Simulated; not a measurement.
Consider the formal exchange of groups at a C–N bond: `CNB[SiH2]C` + `[SiH3]OP` → `C[SiH2]OP` + `C[SiH2]BN`.

Program: an electronic-structure code. Geometries: PBE0-D4/def2-TZVP. ΔE: electronic, gas phase. CBS: MP2 limit from def2 TZ/QZ plus the TZ coupled-cluster correction, frozen cores. DFT in def2-TZVPP. One conformer a species, not always the lowest.

```
         level  ΔE (kJ/mol)
           PBE        -77.2
MP2/def2-TZVPP        -79.6
```

Question: What does CCSD(T)/CBS give? (An estimate is asked.)

Answer: the program gave: -78.3 kJ/mol. The listed levels differ from it by 1.1, -1.3 kJ/mol.

Largest T1 diagnostic among the species: 0.013.

In def2-TZVPP, CCSD(T) changes the Hartree–Fock value by −3.2 kJ/mol (the triples alone add +0.1 kJ/mol) and MP2 changes it by −7.0 kJ/mol.

CCSD(T)/CBS has its own doubt, a few kJ/mol and more with outer-core shells, so smaller differences from it don't rank the levels.

Wall times of runs on species here: CCSD(T)/def2-TZVPP single point (4 runs), 24 s to 10 min each. They ran on 2 to 4 threads of various AMD EPYC, Arm Neoverse and Intel Xeon processors. Shared hosts; development build.
